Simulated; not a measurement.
## Nudged elastic band run: CHOSe

Input file:

```yaml
crystal:
  periodic: [false, false, false]
  atoms:
    - { symbol: O, position_ang: [-0.818344, 0.181358, -0.199317] }
    - { symbol: C, position_ang: [0.452381, 0.015652, 0.01876] }
    - { symbol: Se, position_ang: [1.331645, -1.127329, 0.975147] }
    - { symbol: H, position_ang: [-0.965682, 0.930309, -0.79459] }
magnetization:
  spin_polarized: true
  initial_magnetization: 1
basis:
  gaussian: { orbitals: def2-SVPD }
hamiltonian:
  xc: pbe0
neb:
  order_check: false
  images: 9
  f_tol: 0.05
  max_iterations: 60
  final_atoms:
    - { symbol: O, position_ang: [-1.29451944, -0.26917918, 0.11855802] }
    - { symbol: C, position_ang: [-0.17116539, 0.0871082, -0.07947214] }
    - { symbol: Se, position_ang: [1.36153209, -0.765814, 0.69427308] }
    - { symbol: H, position_ang: [0.10415273, 0.94787498, -0.73335896] }
  initial_path:
    images:
      - { positions_ang: [[-0.818344, 0.181358, -0.199317], [0.452381, 0.015652, 0.01876], [1.331645, -1.127329, 0.975147], [-0.965682, 0.930309, -0.79459]] }
      - { positions_ang: [[-0.87322347, 0.13893111, -0.17002097], [0.40405878, 0.01933277, 0.01273015], [1.33461204, -1.09240723, 0.94794758], [-0.86544735, 0.93413334, -0.79065675]] }
      - { positions_ang: [[-0.92810294, 0.09650423, -0.14072493], [0.35573656, 0.02301354, 0.00670029], [1.33757908, -1.05748546, 0.92074815], [-0.7652127, 0.93795769, -0.78672351]] }
      - { positions_ang: [[-0.9829824, 0.05407734, -0.1114289], [0.30741434, 0.02669432, 0.00067044], [1.34054612, -1.02256369, 0.89354873], [-0.66497805, 0.94178203, -0.78279026]] }
      - { positions_ang: [[-1.03786187, 0.01165045, -0.08213287], [0.25909212, 0.03037509, -0.00535942], [1.34351315, -0.98764192, 0.8663493], [-0.5647434, 0.94560638, -0.77885702]] }
      - { positions_ang: [[-1.09274134, -0.03077643, -0.05283683], [0.2107699, 0.03405586, -0.01138927], [1.34648019, -0.95272015, 0.83914988], [-0.46450875, 0.94943072, -0.77492377]] }
      - { positions_ang: [[-1.13309696, -0.07845698, -0.01855786], [0.13438284, 0.04466633, -0.02500585], [1.34949057, -0.91533892, 0.81017452], [-0.35077645, 0.94911957, -0.76661081]] }
      - { positions_ang: [[-1.17345258, -0.12613753, 0.01572111], [0.05799578, 0.0552768, -0.03862242], [1.35250095, -0.87795769, 0.78119916], [-0.23704416, 0.94880843, -0.75829785]] }
      - { positions_ang: [[-1.2138082, -0.17381808, 0.05000008], [-0.01839128, 0.06588726, -0.05223899], [1.35551133, -0.84057646, 0.7522238], [-0.12331186, 0.94849728, -0.74998488]] }
      - { positions_ang: [[-1.25416382, -0.22149863, 0.08427905], [-0.09477833, 0.07649773, -0.06585557], [1.35852171, -0.80319523, 0.72324844], [-0.00957957, 0.94818613, -0.74167192]] }
      - { positions_ang: [[-1.29451944, -0.26917918, 0.11855802], [-0.17116539, 0.0871082, -0.07947214], [1.36153209, -0.765814, 0.69427308], [0.10415273, 0.94787498, -0.73335896]] }
```

Run as:

```bash
$ dft run input.yaml --threads 2 --pin off --max-ram 3072MiB --backend cpu --events-out ev --progress --plain --runs-dir out
```

Output, in part (warnings, iteration lines, the closing report on the highest movable image, with atoms numbered from 0):

```
NEB end point (image 0): max|allowed force component| = 8.009e-3 eV/Å (the criterion of neb.relax_end_points is 1.000e-2)
NEB end point (image 10): max|allowed force component| = 7.691e-3 eV/Å (the criterion of neb.relax_end_points is 1.000e-2)
NEB iter   1: max|band force component| = 3.010e0 eV/Å  barrier→ = 1.7779 eV  barrier← = 2.7105 eV  Δτ_max = 0.0722 Å  (708 SCF iters)
NEB iter   2: max|band force component| = 1.572e0 eV/Å  barrier→ = 1.5152 eV  barrier← = 2.4478 eV  Δτ_max = 0.0821 Å  (395 SCF iters)
NEB iter   3: max|band force component| = 2.081e0 eV/Å  barrier→ = 1.4687 eV  barrier← = 2.4013 eV  Δτ_max = 0.0350 Å  (393 SCF iters)
NEB iter   4: max|band force component| = 5.954e-1 eV/Å  barrier→ = 1.4598 eV  barrier← = 2.3924 eV  Δτ_max = 0.0411 Å  (383 SCF iters)
NEB iter   5: max|band force component| = 6.066e-1 eV/Å  barrier→ = 1.4523 eV  barrier← = 2.3849 eV  CI = image 5  Δτ_max = 0.0204 Å  (376 SCF iters)
NEB iter   6: max|band force component| = 2.612e-1 eV/Å  barrier→ = 1.4660 eV  barrier← = 2.3987 eV  CI = image 5  Δτ_max = 0.0099 Å  (375 SCF iters)
NEB iter   7: max|band force component| = 5.777e-2 eV/Å  barrier→ = 1.4661 eV  barrier← = 2.3988 eV  CI = image 5  Δτ_max = 0.0019 Å  (351 SCF iters)
NEB iter   8: max|band force component| = 1.527e-2 eV/Å  barrier→ = 1.4661 eV  barrier← = 2.3988 eV  CI = image 5  Δτ_max = 0.0000 Å  (754 SCF iters)
Total energy: -68424.99240681 eV, -2514.5720908248 hartree
Atom 0 at    -1.126613     0.071383    -0.135009 Å, force     0.006499    -0.000697     0.001010 eV/Å
Atom 1 at     0.142137    -0.028958     0.032632 Å, force    -0.007909    -0.000484    -0.000211 eV/Å
Atom 2 at     1.414205    -0.910166     0.810821 Å, force     0.001525    -0.000545     0.000547 eV/Å
Atom 3 at    -0.429730     0.867731    -0.708444 Å, force    -0.000115     0.001727    -0.001345 eV/Å
Dipole moment:    -0.019140     0.181019    -0.142833 e Å
```

It converged. A vibrational analysis at the climbing image gives one clearly imaginary mode, 1907i cm⁻¹: a first-order saddle point.

Final band (atoms are numbered from 1 in the order of the input):

```csv
image,path coordinate (Å),energy (kcal/mol),O1–H4 (Å),C2–H4 (Å)
0,0.00,0.0,0.97,1.87
1,0.16,1.7,0.97,1.78
2,0.32,6.8,0.97,1.67
3,0.48,15.4,0.99,1.54
4,0.64,26.9,1.06,1.41
5,0.80,33.8,1.20,1.30
6,0.97,27.0,1.38,1.23
7,1.14,14.9,1.55,1.17
8,1.30,-2.4,1.71,1.11
9,1.47,-17.2,1.89,1.10
10,1.64,-21.5,2.04,1.12
```

Time of the run: 3.1 min on 2 threads of Intel(R) Xeon(R) CPU @ 2.60GHz (Ice Lake), on a shared host, peak memory 0.28 GiB.
